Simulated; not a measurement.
Task: The mean radii <r> (bohr) of the occupied orbitals of an atom or ion are listed with their occupations. Calculated with a radial shooting solver on a logarithmic mesh with Libxc functionals: scalar-relativistic Kohn-Sham, PBE, spin-unpolarised, spherical densities, finite nucleus; Fermi nuclear charge, rms radius of each element as measured or else 0.836 A^(1/3) + 0.57 fm.

| orbital | occ. | <r> |
|---|---|---|
| 1s | 2 | 0.01280 |
| 2s | 2 | 0.05371 |
| 2p | 6 | 0.05065 |
| 3s | 2 | 0.1387 |
| 3p | 6 | 0.1439 |
| 3d | 10 | 0.1312 |
| 4s | 2 | 0.2989 |
| 4p | 6 | 0.3237 |
| 4d | 10 | 0.3351 |
| 4f | 14 | 0.3275 |
| 5s | 2 | 0.6135 |
| 5p | 6 | 0.6923 |
| 5d | 10 | 0.8041 |
| 6s | 2 | 1.335 |
| 6p | 5 | 1.636 |
| 5f | 7 | 1.183 |
| 6d | 1 | 2.355 |

Name the element and its charge.

Result: Z = 96, curium, charge +3: Cm3+ in [Hg] 5f7 6p5 6d1. The 1s radius gives Z: for a bare nucleus <r> = (2 gamma + 1)/(2Z) with gamma = sqrt(1 - (Z/c)^2), 0.01264 bohr for Z = 96, and screening makes it slightly larger (0.01280 here). The occupations add up to 93, and the charge is Z minus that.

Time and hardware: the run behind this needed 0.19 s of wall time on one thread (processor not recorded).
